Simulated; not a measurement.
Start from `C=C(F)BC` and change one atom or group to get `C=C(C)BC`.

PBE0-D4/def2-TZVP geometries, multiplicity 1. Each molecule was computed in one conformer, which needn't be the lowest.

| property | `C=C(F)BC` |
| --- | --- |
| HOMO–LUMO gap (B3LYP/def2-TZVPP) / eV | 5.52 |
| LUMO energy (ωB97M-V/def2-TZVPP) / eV | 0.05 |
| HOMO energy (ωB97M-V/def2-TZVPP) / eV | -10.17 |
| HOMO energy (B3LYP/def2-TZVPP) / eV | -7.72 |
| size of the dipole moment (B3LYP/def2-TZVPP) / D | 1.99 |
| size of the dipole moment (PBE/def2-TZVPP) / D | 1.89 |

What does the change do to each property? (Best estimate.)

The program gave:
```csv
property,`C=C(C)BC`,shift
HOMO–LUMO gap (B3LYP/def2-TZVPP) / eV,5.82,0.30
LUMO energy (ωB97M-V/def2-TZVPP) / eV,0.54,0.49
HOMO energy (ωB97M-V/def2-TZVPP) / eV,-9.92,0.25
HOMO energy (B3LYP/def2-TZVPP) / eV,-7.50,0.22
size of the dipole moment (B3LYP/def2-TZVPP) / D,0.68,-1.31
size of the dipole moment (PBE/def2-TZVPP) / D,0.73,-1.16
```

With PBE0 the HOMO rises by 0.22 eV and the LUMO rises by 0.50 eV, so the gap widens by about 0.28 eV. PBE moves the HOMO by 0.08 eV and ωB97M-V by 0.25 eV. Dipoles are sizes alone; their direction can turn.

B3LYP here is the variant with VWN-RPA as its local correlation; programs differ in this.

Positive LUMOs are unbound, so they and the gaps depend on the basis.

Wall-clock times of runs on species here (11 to 14 atoms): PBE0-D4/def2-TZVPP single point (2 runs), 1.1 to 2.5 s each; B97M-V/def2-TZVPP single point, 3 s; wB97M-V/def2-TZVPP single point (2 runs), 3.9 to 11 s each; PBE0-D4/def2-TZVP relaxation (2 runs), 9 to 55 s each; PBE0-D4/def2-TZVP vibrational analysis, 59 s. They ran on 4 threads of Arm Neoverse V2 or Intel Xeon 6975P-C. The hosts were shared, and the program was a development build.
